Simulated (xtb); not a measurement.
xtb input (GFN2-xTB):

```bash
xtb mol.xyz --gfn 2 --sp --chrg 0 --uhf 1
```
mol.xyz:
```
10

F      2.59699903    -0.66100459     0.91534818
C      1.56710619     0.07448302     0.45817225
C      0.42146883    -0.71835180    -0.04874794
C     -0.81788905     0.12453204    -0.25453078
F     -1.81813344    -0.61267614    -0.77425052
F     -1.26799880     0.65887553     0.89482493
F     -0.58891778     1.14667304    -1.10750707
H      1.85895115     1.04038683     0.06860535
H      0.64664324    -1.19801133    -1.01153635
H      0.17274860    -1.51316544     0.65782997
```

Output:

```
           -------------------------------------------------
          |                Calculation Setup                |
           -------------------------------------------------

           -------------------------------------------------
          |                 G F N 2 - x T B                 |
           -------------------------------------------------

        Reference                      10.1021/acs.jctc.8b01176
      * Hamiltonian:
        H0-scaling (s, p, d)           1.850000    2.230000    2.230000
        zeta-weighting                 0.500000
      * Dispersion:
        s8                             2.700000
        a1                             0.520000
        a2                             5.000000
        s9                             5.000000
      * Repulsion:
        kExp                           1.500000    1.000000
        rExp                           1.000000
      * Coulomb:
        alpha                          2.000000
        third order                    shell-resolved
        anisotropic                    true
        a3                             3.000000
        a5                             4.000000
        cn-shift                       1.200000
        cn-exp                         4.000000
        max-rad                        5.000000

          ...................................................
          :                      SETUP                      :
          :.................................................:
          :  # basis functions                  31          :
          :  # atomic orbitals                  31          :
          :  # shells                           17          :
          :  # electrons                        43          :
          :  max. iterations                   250          :
          :  Hamiltonian                  GFN2-xTB          :
          :  restarted?                      false          :
          :  GBSA solvation                  false          :
          :  PC potential                    false          :
          :  electronic temp.          300.0000000     K    :
          :  accuracy                    1.0000000          :
          :  -> integral cutoff          0.2500000E+02      :
          :  -> integral neglect         0.1000000E-07      :
          :  -> SCF convergence          0.1000000E-05 Eh   :
          :  -> wf. convergence          0.1000000E-03 e    :
          :  Broyden damping             0.4000000          :
          :  net charge                          0          :
          :  unpaired electrons                  1          :
          ...................................................

 iter      E             dE          RMSdq      gap      omega  full diag
   1    -26.8666307 -0.268666E+02  0.450E+00    9.94       0.0  T
   2    -26.9306733 -0.640427E-01  0.249E+00    9.43       1.0  T
   3    -26.9335281 -0.285476E-02  0.131E+00    9.53       1.0  T
   4    -26.9342446 -0.716448E-03  0.114E-01    9.45       1.0  T
   5    -26.9342600 -0.154544E-04  0.589E-02    9.44       1.0  T
   6    -26.9342618 -0.181884E-05  0.161E-02    9.44       2.0  T
   7    -26.9342620 -0.162186E-06  0.367E-03    9.44       8.6  T
   8    -26.9342620 -0.488082E-07  0.122E-03    9.44      25.9  T
   9    -26.9342620 -0.126440E-08  0.487E-04    9.44      64.9  T
  10    -26.9342620 -0.393339E-09  0.944E-05    9.44     335.1  T

   *** convergence criteria satisfied after 10 iterations ***

         #    Occupation            Energy/Eh            Energy/eV
      -------------------------------------------------------------
         1        2.0000           -0.8943494             -24.3365
       ...           ...                  ...                  ...
        16        2.0000           -0.5499492             -14.9649
        17        2.0000           -0.5487398             -14.9320
        18        2.0000           -0.5486835             -14.9304
        19        2.0000           -0.5335739             -14.5193
        20        2.0000           -0.5136800             -13.9779
        21        2.0000           -0.4967609             -13.5176
        22        1.0000           -0.3626420              -9.8680 (HOMO)
        23                         -0.0156016              -0.4245 (LUMO)
        24                          0.0165200               0.4495
        25                          0.0174254               0.4742
        26                          0.0646513               1.7593
        27                          0.0827207               2.2509
       ...                                ...                  ...
        31                          0.2648834               7.2078
      -------------------------------------------------------------
                  HL-Gap            0.3470404 Eh            9.4435 eV
             Fermi-level           -0.3094116 Eh           -8.4195 eV

 SCC (total)                   0 d,  0 h,  0 min,  0.004 sec
 SCC setup                      ...        0 min,  0.000 sec (  1.711%)
 Dispersion                     ...        0 min,  0.000 sec (  0.853%)
 classical contributions        ...        0 min,  0.000 sec (  0.304%)
 integral evaluation            ...        0 min,  0.001 sec ( 16.279%)
 iterations                     ...        0 min,  0.002 sec ( 46.540%)
 molecular gradient             ...        0 min,  0.001 sec ( 32.423%)
 printout                       ...        0 min,  0.000 sec (  1.735%)

         :::::::::::::::::::::::::::::::::::::::::::::::::::::
         ::                     SUMMARY                     ::
         :::::::::::::::::::::::::::::::::::::::::::::::::::::
         :: total energy             -26.810669797956 Eh    ::
         :: gradient norm              0.016377513072 Eh/a0 ::
         :: HOMO-LUMO gap              9.443450208251 eV    ::
         ::.................................................::
         :: SCC energy               -26.934259696700 Eh    ::
         :: -> isotropic ES            0.049862907229 Eh    ::
         :: -> anisotropic ES          0.001001400582 Eh    ::
         :: -> anisotropic XC         -0.018564654256 Eh    ::
         :: -> dispersion             -0.004732294592 Eh    ::
         :: repulsion energy           0.123589898744 Eh    ::
         :: add. restraining           0.000000000000 Eh    ::
         :: total charge               0.000000000000 e     ::
         :::::::::::::::::::::::::::::::::::::::::::::::::::::

           -------------------------------------------------
          |                Property Printout                |
           -------------------------------------------------

    * Orbital Energies and Occupations

         #    Occupation            Energy/Eh            Energy/eV
      -------------------------------------------------------------
         1        2.0000           -0.8943494             -24.3365
       ...           ...                  ...                  ...
        10        2.0000           -0.6115700             -16.6417
        11        2.0000           -0.5779044             -15.7256
        12        2.0000           -0.5709936             -15.5375
        13        2.0000           -0.5624150             -15.3041
        14        2.0000           -0.5597720             -15.2322
        15        2.0000           -0.5569409             -15.1551
        16        2.0000           -0.5499492             -14.9649
        17        2.0000           -0.5487398             -14.9320
        18        2.0000           -0.5486835             -14.9304
        19        2.0000           -0.5335739             -14.5193
        20        2.0000           -0.5136800             -13.9779
        21        2.0000           -0.4967609             -13.5176
Note: The following floating-point exceptions are signalling: IEEE_UNDERFLOW_FLAG IEEE_DENORMAL
normal termination of xtb
        22        1.0000           -0.3626420              -9.8680 (HOMO)
        23                         -0.0156016              -0.4245 (LUMO)
        24                          0.0165200               0.4495
        25                          0.0174254               0.4742
        26                          0.0646513               1.7593
        27                          0.0827207               2.2509
        28                          0.1404679               3.8223
        29                          0.1627013               4.4273
        30                          0.1939598               5.2779
        31                          0.2648834               7.2078
      -------------------------------------------------------------
                  HL-Gap            0.3470404 Eh            9.4435 eV
             Fermi-level           -0.3094116 Eh           -8.4195 eV

     #   Z          covCN         q      C6AA      α(0)
     1   9 F        0.785    -0.171    10.940     3.907
     2   6 C        2.692     0.075    26.297     8.393
     3   6 C        3.806    -0.085    22.112     6.694
     4   6 C        3.332     0.484    17.376     6.611
     5   9 F        0.789    -0.199    11.225     3.958
     6   9 F        0.789    -0.196    11.190     3.951
     7   9 F        0.789    -0.203    11.263     3.964
     8   1 H        0.925     0.078     1.996     2.209
     9   1 H        0.923     0.106     1.735     2.060
    10   1 H        0.924     0.110     1.692     2.034

 Mol. C6AA /au·bohr⁶  :        969.075788
 Mol. C8AA /au·bohr⁸  :      20573.046934
 Mol. α(0) /au        :         43.781881

Wiberg/Mayer (AO) data.
largest (>0.10) Wiberg bond orders for each atom

 ---------------------------------------------------------------------------
     #   Z sym  total        # sym  WBO       # sym  WBO       # sym  WBO
 ---------------------------------------------------------------------------
     1   9 F    1.178 --     2 C    1.117
     2   6 C    3.216 --     1 F    1.117     3 C    1.063     8 H    0.964
     3   6 C    3.983 --     2 C    1.063     4 C    0.961    10 H    0.948
                             9 H    0.919
     4   6 C    3.841 --     3 C    0.961     6 F    0.956     5 F    0.952
                             7 F    0.948
     5   9 F    1.077 --     4 C    0.952
     6   9 F    1.082 --     4 C    0.956
     7   9 F    1.073 --     4 C    0.948
     8   1 H    0.994 --     2 C    0.964
     9   1 H    0.986 --     3 C    0.919
    10   1 H    0.988 --     3 C    0.948
 ---------------------------------------------------------------------------

Topologies differ in total number of bonds
Writing topology from bond orders to xtbtopo.mol

molecular dipole:
                 x           y           z       tot (Debye)
 q only:        0.387      -0.400      -0.125
   full:        0.401      -0.438      -0.244       1.633
molecular quadrupole (traceless):
                xx          xy          yy          xz          yz          zz
 q only:       -4.030       2.133       3.133      -2.609       0.851       0.897
  q+dip:       -4.823       2.840       3.954      -3.757       0.772       0.868
   full:       -4.699       2.625       3.672      -3.670       0.897       1.027

           -------------------------------------------------
          | TOTAL ENERGY              -26.810669797956 Eh   |
          | GRADIENT NORM               0.016377513072 Eh/α |
          | HOMO-LUMO GAP               9.443450208251 eV   |
           -------------------------------------------------

------------------------------------------------------------------------
------------------------------------------------------------------------
 total:
 SCF:
```
